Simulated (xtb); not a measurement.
xtb input (GFN1-xTB):

```bash
xtb mol.xyz --gfn 1 --sp --chrg 0 --uhf 0
```
mol.xyz:
```
3

Zr    -0.18544821     0.12855980    -0.19408017
O      1.56263140    -0.09477859    -0.41481558
O     -0.63539036    -0.54802043     1.38521642
```

Output:

```
           -------------------------------------------------
          |                Calculation Setup                |
           -------------------------------------------------

           -------------------------------------------------
          |                 G F N 1 - x T B                 |
           -------------------------------------------------

        Reference                      10.1021/acs.jctc.7b00118
      * Hamiltonian:
        H0-scaling (s, p, d)           1.850000    2.250000    2.000000
        zeta-weighting                 0.000000
      * Dispersion:
        s8                             2.400000
        a1                             0.630000
        a2                             5.000000
        s9                             0.000000
      * Repulsion:
        kExp                           1.500000
        rExp                           1.000000
      * Coulomb:
        alpha                          2.000000
        third order                    atomic
        anisotropic                    false
      * Halogen bond correction:
        rad-scale                      1.300000
        damping                        0.440000

          ...................................................
          :                      SETUP                      :
          :.................................................:
          :  # basis functions                  18          :
          :  # atomic orbitals                  17          :
          :  # shells                            7          :
          :  # electrons                        16          :
          :  # halogen bonds                     0          :
          :  max. iterations                   250          :
          :  Hamiltonian                  GFN1-xTB          :
          :  restarted?                      false          :
          :  GBSA solvation                  false          :
          :  PC potential                    false          :
          :  electronic temp.          300.0000000     K    :
          :  accuracy                    1.0000000          :
          :  -> integral cutoff          0.2500000E+02      :
          :  -> integral neglect         0.1000000E-07      :
          :  -> SCF convergence          0.1000000E-05 Eh   :
          :  -> wf. convergence          0.2000000E-04 e    :
          :  Broyden damping             0.4000000          :
          :  net charge                          0          :
          :  unpaired electrons                  0          :
          ...................................................

 iter      E             dE          RMSdq      gap      omega  full diag
   1    -10.6883080 -0.106883E+02  0.110E+01    1.79       0.0  T
   2    -10.5857650  0.102543E+00  0.105E+01    5.19       1.0  T
   3    -10.8256628 -0.239898E+00  0.502E+00    2.92       1.0  T
   4    -10.8061038  0.195589E-01  0.230E+00    2.44       1.0  T
   5    -10.8256795 -0.195757E-01  0.402E-02    2.92       1.4  T
   6    -10.8256820 -0.246120E-05  0.174E-02    2.91       3.3  T
   7    -10.8256824 -0.408991E-06  0.212E-03    2.91      27.2  T
   8    -10.8256824 -0.896280E-08  0.127E-03    2.91      45.3  T
   9    -10.8256824 -0.515207E-08  0.194E-05    2.91    2983.4  T
  10    -10.8256824 -0.914824E-12  0.980E-06    2.91    5889.0  T

   *** convergence criteria satisfied after 10 iterations ***

         #    Occupation            Energy/Eh            Energy/eV
      -------------------------------------------------------------
         1        2.0000           -0.7081875             -19.2708
         2        2.0000           -0.6934863             -18.8707
         3        2.0000           -0.4735018             -12.8846
         4        2.0000           -0.4724772             -12.8568
         5        2.0000           -0.4533441             -12.3361
         6        2.0000           -0.4524597             -12.3121
         7        2.0000           -0.4450036             -12.1092
         8        2.0000           -0.4342671             -11.8170 (HOMO)
         9                         -0.3273549              -8.9078 (LUMO)
        10                         -0.3257966              -8.8654
        11                         -0.3009808              -8.1901
        12                         -0.2971005              -8.0845
        13                         -0.2416290              -6.5751
       ...                                ...                  ...
        17                          0.4344878              11.8230
      -------------------------------------------------------------
                  HL-Gap            0.1069122 Eh            2.9092 eV
             Fermi-level           -0.3808110 Eh          -10.3624 eV

 SCC (total)                   0 d,  0 h,  0 min,  0.004 sec
 SCC setup                      ...        0 min,  0.000 sec (  3.299%)
 Dispersion                     ...        0 min,  0.000 sec (  1.885%)
 classical contributions        ...        0 min,  0.000 sec (  1.081%)
 integral evaluation            ...        0 min,  0.001 sec ( 20.641%)
 iterations                     ...        0 min,  0.002 sec ( 43.385%)
 molecular gradient             ...        0 min,  0.001 sec ( 22.069%)
 printout                       ...        0 min,  0.000 sec (  7.212%)

         :::::::::::::::::::::::::::::::::::::::::::::::::::::
         ::                     SUMMARY                     ::
         :::::::::::::::::::::::::::::::::::::::::::::::::::::
         :: total energy             -10.763050054523 Eh    ::
         :: gradient norm              0.033852845157 Eh/a0 ::
         :: HOMO-LUMO gap              2.909228319716 eV    ::
         ::.................................................::
         :: SCC energy               -10.825682376677 Eh    ::
         :: -> electrostatic           0.185569009702 Eh    ::
         :: repulsion energy           0.063145175847 Eh    ::
         :: dispersion energy         -0.000512853694 Eh    ::
         :: halogen bond corr.         0.000000000000 Eh    ::
         :: add. restraining           0.000000000000 Eh    ::
         :: total charge              -0.000000000000 e     ::
         :::::::::::::::::::::::::::::::::::::::::::::::::::::

           -------------------------------------------------
          |                Property Printout                |
           -------------------------------------------------

    * Orbital Energies and Occupations

         #    Occupation            Energy/Eh            Energy/eV
      -------------------------------------------------------------
         1        2.0000           -0.7081875             -19.2708
         2        2.0000           -0.6934863             -18.8707
         3        2.0000           -0.4735018             -12.8846
         4        2.0000           -0.4724772             -12.8568
         5        2.0000           -0.4533441             -12.3361
         6        2.0000           -0.4524597             -12.3121
         7        2.0000           -0.4450036             -12.1092
         8        2.0000           -0.4342671             -11.8170 (HOMO)
         9                         -0.3273549              -8.9078 (LUMO)
        10                         -0.3257966              -8.8654
        11                         -0.3009808              -8.1901
        12                         -0.2971005              -8.0845
        13                         -0.2416290              -6.5751
        14                         -0.1385515              -3.7702
        15                         -0.1322360              -3.5983
        16                          0.2432948               6.6204
        17                          0.4344878              11.8230
Note: The following floating-point exceptions are signalling: IEEE_DENORMAL
normal termination of xtb
      -------------------------------------------------------------
                  HL-Gap            0.1069122 Eh            2.9092 eV
             Fermi-level           -0.3808110 Eh          -10.3624 eV

  Mulliken/CM5 charges         n(s)   n(p)   n(d)
     1Zr    1.29663  1.85467   0.380  1.046  1.277
     2O    -0.64832 -0.92733   1.640  5.008  0.000
     3O    -0.64832 -0.92733   1.640  5.008  0.000

Wiberg/Mayer (AO) data.
largest (>0.10) Wiberg bond orders for each atom

 ---------------------------------------------------------------------------
     #   Z sym  total        # sym  WBO       # sym  WBO       # sym  WBO
 ---------------------------------------------------------------------------
     1  40 Zr   4.267 --     3 O    2.134     2 O    2.134
     2   8 O    2.231 --     1 Zr   2.134
     3   8 O    2.231 --     1 Zr   2.134
 ---------------------------------------------------------------------------

Topologies differ in total number of bonds
Writing topology from bond orders to xtbtopo.mol

 dipole moment from electron density (au)
     X       Y       Z
  -2.7893   1.9336  -2.9191  total (Debye):   11.378

           -------------------------------------------------
          | TOTAL ENERGY              -10.763050054523 Eh   |
          | GRADIENT NORM               0.033852845157 Eh/α |
          | HOMO-LUMO GAP               2.909228319716 eV   |
           -------------------------------------------------

------------------------------------------------------------------------
------------------------------------------------------------------------
 total:
 SCF:
```
